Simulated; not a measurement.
Values are calculated unless marked as measured or tabulated.
Question: Fl, 114 electrons, occupied as [Rn] 5f14 6d10 7s2 7d2 (a chosen configuration; the ground configuration is not known). Level of theory: Dirac Kohn-Sham, LDA (Slater exchange, Perdew-Wang correlation), spin-unpolarised, spherical densities, finite nucleus; open shells fill j = l - 1/2 first; Fermi nuclear charge, rms radius 6.1 fm (estimated from 0.836 A^(1/3) + 0.57 fm) (a radial shooting solver on a logarithmic mesh with Libxc functionals). Some entries of the table are withheld. Estimate them.

orbital  occ.  eigenvalue (Ry)  <1/r> (bohr^-1)  r(max) (bohr)
1s1/2       2        -14757.35            194.6       0.005027
2s1/2       2        -3025.420            52.52        0.03345
2p1/2       2              (1)            53.58        0.02145
2p3/2       4              (2)            29.37        0.03386
3s1/2       2        -814.3410            18.28        0.09667
3p1/2       2        -778.7147            18.44        0.08755
3p3/2       4        -564.8574            12.00         0.1115
3d3/2       4        -507.1055            11.90        0.08411
3d5/2       6        -471.4051            10.98        0.08991
4s1/2       2              (3)            7.749         0.2143
4p1/2       2        -217.1367            7.708         0.2082
4p3/2       4        -155.8429            5.518         0.2519
4d3/2       4        -127.6624            5.353         0.2378
4d5/2       6        -117.9630            5.024         0.2489
4f5/2       6        -81.00176            4.815         0.2027
4f7/2       8        -78.13039            4.693         0.2074
5s1/2       2              (4)            3.587         0.4257
5p1/2       2        -54.36097            3.495         0.4283
5p3/2       4        -36.50783            2.644         0.5101
5d3/2       4        -24.57706            2.444         0.5254
5d5/2       6        -22.08395            2.307         0.5481
6s1/2       2        -12.33151            1.606         0.8379
6p1/2       2         -9.31515            1.499         0.8751
5f5/2       6         -7.92892            1.949         0.5842
5f7/2       8         -7.38595            1.898         0.5964
6p3/2       4         -5.43294            1.134          1.066
6d3/2       4         -1.94338           0.8834          1.255
6d5/2       6         -1.61802           0.8189          1.330
7s1/2       2         -1.58527           0.6131          1.875
7p1/2       0         -0.90661           0.5124          2.143
7p3/2       0         -0.50445           0.3742          2.804
7d3/2       2              (5)           0.1841          5.473
7d5/2       0              (6)           0.1733          5.845

Answer: 
(1) 2p1/2 eigenvalue (Ry): -2956.337
(2) 2p3/2 eigenvalue (Ry): -2074.373
(3) 4s1/2 eigenvalue (Ry): -234.9727
(4) 5s1/2 eigenvalue (Ry): -62.48266
(5) 7d3/2 eigenvalue (Ry): -0.08889
(6) 7d5/2 eigenvalue (Ry): -0.08037

The run behind this needed 0.21 s on one thread (processor not recorded).
